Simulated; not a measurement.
```yaml
crystal:
  periodic: [false, false, false]
  atoms:
    - {symbol: Cu, position_ang: [0.007314, 0.128753, -1.738337]}
    - {symbol: N, position_ang: [0.002845, 0.097323, 0.070768]}
    - {symbol: C, position_ang: [0.002094, 0.045623, 1.245143]}
    - {symbol: C, position_ang: [-0.006425, -0.022014, 2.694152]}
    - {symbol: H, position_ang: [-0.021748, 0.995812, 3.136377]}
    - {symbol: H, position_ang: [0.896643, -0.550599, 3.062502]}
    - {symbol: H, position_ang: [-0.900966, -0.572520, 3.051243]}
    - {symbol: N, position_ang: [0.014330, 0.264752, -3.551452]}
    - {symbol: H, position_ang: [0.818680, -0.214993, -3.983965]}
    - {symbol: H, position_ang: [-0.812757, -0.172157, -3.986430]}
basis:
  gaussian: {orbitals: def2-SVPD}
magnetization: {spin_polarized: true, initial_magnetization: 0}
hamiltonian: {xc: {name: r2SCAN0}, dispersion: d3bj}
scf: {lower_state_search: light}
```

```sh
$ dft run in.yaml --threads 4 --pin off --events-out ev --progress --plain --max-ram 3916MiB
```

Output, abridged:

```
Warning: the engine holds no damping parameters fitted to this dispersion correction and functional, so the run takes those fitted to r2scan0 beside the three-body term, which d3bj leaves out (hamiltonian.dispersion, under Limitations)
Functional definition: r2SCAN0
1461 factors; their error is unknown
mean field evaluation 1: about -49749.2821 eV, gradient 5.4e1 eV
mean field evaluation 2: about -48954.2255 eV, gradient 4.0e2 eV
mean field evaluation 4: about -49758.9685 eV, gradient 2.7e1 eV
mean field evaluation 8: about -49761.0702 eV, gradient 1.3e-1 eV
mean field evaluation 16: about -49761.2385 eV, gradient 4.8e-4 eV
mean field -49761.23851475 eV, -1828.6917860380 hartree, gradient 3.0e-5 eV, S^2 0.000000; 0 other end points of the search recorded, 0 dependent functions left out
reference -49761.23853606 eV, -1828.6917868211 hartree; 30, 30 occupied and 124, 124 virtual orbitals, 1461 factors
Total energy: -49761.29356051 eV, -1828.6938089325 hartree
```

It took 8 s on 4 threads of Arm Neoverse V1 on a shared host, peak host memory 0.62 GiB.
